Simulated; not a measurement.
Isomers of C12H24Br3O3V (triplet), relaxed with PBE-D4/def2-SVP; total energies from the program at PBE0-D4/def2-TZVP.

| isomer | description | energy (Eh) |
| --- | --- | --- |
| A | mer-VBr3(THF)3 (C₁₂H₂₄Br₃O₃V) | -9362.46639 |
| B | fac-VBr3(THF)3 (C₁₂H₂₄Br₃O₃V) | -9362.45552 |

Single mean-field runs in def2-TZVP are fitted with def2-universal-jkfit.

**Question.** Work out the relative energies (1 Eh = 2625.5 kJ/mol) and the Boltzmann populations at 1200 K from electronic energies alone (R = 8.314 J/mol/K).

**Answer.** ΔE: A 0.0, B 28.5 kJ/mol. RT = 9.98 kJ/mol. Factors exp(−ΔE/RT): A 1, B 0.0575; sum 1.058. Populations: A 94.6 %, B 5.4 %. Zero-point energy, vibrational entropy and symmetry numbers are left out and can shift these; an error of 4 kJ/mol changes a ratio by a factor of 1.5. Over the other density-functional and correlated levels in def2 sets, the gap between A and B ranges from 22 to 28 kJ/mol.

Of two timed runs behind this (PBE0-D4/def2-TZVP single point; inputs of 43 atoms), the shorter took 14 s of wall time and the longer 16 s, on one NVIDIA H100 GPU, with 4 threads of AMD EPYC 7R13. The hosts and some GPUs were shared with other jobs. The program was a development build.
